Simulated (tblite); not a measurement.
C₅H₆BBr.
Atom-mapped SMILES: `[CH2:1]=[C:2]1[CH:3]=[C:4]([BH:5][Br:6])[CH2:7]1` (hydrogens: H8, H9 on C1; H10 on C3; H11 on B5; H12, H13 on C7)

Computed with GFN2-xTB (tblite), gas phase: L-BFGS steps from a force-field or distance-geometry start until the largest atomic force falls under 0.01 eV/Å.

The end geometry, which sets the zero of energy:
```
atom  x, y, z in Å
C1     -2.3893    0.4806    0.1318
C2     -1.0934    0.2165    0.0574
C3      0.0914    0.9273   -0.3811
C4      0.9349   -0.1059   -0.0877
B5      2.4371   -0.3087   -0.2033
Br6     3.4905    1.0808   -0.8927
C7     -0.2176   -0.9781    0.4084
H8     -3.0918   -0.2421    0.5117
H9     -2.7893    1.4287   -0.1873
H10     0.2423    1.9126   -0.7866
H11     2.9739   -1.2989    0.1212
H12    -0.4074   -1.8775   -0.1759
H13    -0.1857   -1.2348    1.4664
```

**Question.** These geometries come from the run, each turned onto the end geometry. Order them by energy, lowest first.
A.
```
atom  x, y, z in Å
C1     -2.3831    0.4936    0.1664
C2     -1.0982    0.2055    0.0243
C3      0.0788    0.8982   -0.4621
C4      0.9302   -0.1155   -0.1233
B5      2.4382   -0.3069   -0.1978
Br6     3.5172    1.1463   -0.6850
C7     -0.2198   -0.9802    0.3959
H8     -3.0706   -0.2060    0.6105
H9     -2.7869    1.4400   -0.1515
H10     0.2155    1.8595   -0.9275
H11     2.9668   -1.3248    0.0489
H12    -0.4003   -1.8902   -0.1760
H13    -0.1921   -1.2191    1.4594
```
B.
```
atom  x, y, z in Å
C1     -2.3868    0.4982    0.1795
C2     -1.0959    0.1990    0.0615
C3      0.0636    0.8770   -0.4721
C4      0.9238   -0.1279   -0.1802
B5      2.4364   -0.2970   -0.2671
Br6     3.5270    1.1588   -0.6052
C7     -0.2018   -0.9883    0.4013
H8     -3.0928   -0.1786    0.6306
H9     -2.7604    1.4436   -0.1801
H10     0.2060    1.8364   -0.9409
H11     2.9163   -1.3077    0.0706
H12    -0.3974   -1.8872   -0.1814
H13    -0.1424   -1.2258    1.4660
```
C.
```
atom  x, y, z in Å
C1     -2.3874    0.4872    0.1473
C2     -1.0933    0.2178    0.0472
C3      0.0915    0.9142   -0.4187
C4      0.9334   -0.1128   -0.1009
B5      2.4360   -0.3090   -0.1948
Br6     3.4930    1.1186   -0.8016
C7     -0.2180   -0.9777    0.4064
H8     -3.0780   -0.2325    0.5585
H9     -2.7981    1.4322   -0.1737
H10     0.2463    1.8856   -0.8588
H11     2.9656   -1.3147    0.0886
H12    -0.4100   -1.8738   -0.1827
H13    -0.1855   -1.2347    1.4653
```
D.
```
atom  x, y, z in Å
C1     -2.3925    0.5051    0.1761
C2     -1.1080    0.1871    0.0658
C3      0.0435    0.8803   -0.4707
C4      0.9246   -0.1585   -0.1725
B5      2.4118   -0.3369   -0.3477
Br6     3.5785    1.2255   -0.6000
C7     -0.2204   -0.9966    0.4256
H8     -3.0800   -0.1804    0.6332
H9     -2.7563    1.4507   -0.1865
H10     0.2144    1.8105   -0.9319
H11     2.8979   -1.3121    0.1065
H12    -0.3762   -1.8649   -0.2083
H13    -0.1417   -1.2093    1.4927
```
E.
```
atom  x, y, z in Å
C1     -2.3798    0.4951    0.1789
C2     -1.0965    0.1996    0.0440
C3      0.0648    0.8944   -0.4762
C4      0.9218   -0.1202   -0.1643
B5      2.4264   -0.3053   -0.2091
Br6     3.5255    1.1594   -0.6262
C7     -0.2069   -0.9855    0.3913
H8     -3.0902   -0.1776    0.6277
H9     -2.7636    1.4377   -0.1716
H10     0.1971    1.8540   -0.9476
H11     2.9420   -1.3238    0.0517
H12    -0.4114   -1.8971   -0.1660
H13    -0.1336   -1.2303    1.4494
```

**Answer.** C (0.003 eV), A (0.007 eV), E (0.016 eV), B (0.052 eV), D (0.264 eV).

In the order of the answer:

```
step  E above end (eV)  largest force (eV/Å)  rms force component (eV/Å)  rms distance from end (Å)  rms bond change (Å)  bond most changed (Å)
  32             0.003                  0.07                       0.029                      0.041                0.002           C2–C7 +0.002
  20             0.007                  0.05                       0.018                      0.089                0.001           C4–B5 +0.002
   8             0.016                  0.12                       0.042                      0.111                0.002           C4–B5 -0.004
   4             0.052                  0.70                       0.202                      0.117                0.008          B5–Br6 -0.025
   1             0.264                  1.92                       0.568                      0.132                0.028          B5–Br6 +0.091
```

The cost below is that of the whole relaxation. On Arm Neoverse V1, one thread, shared host, this took 0.29 s wall.
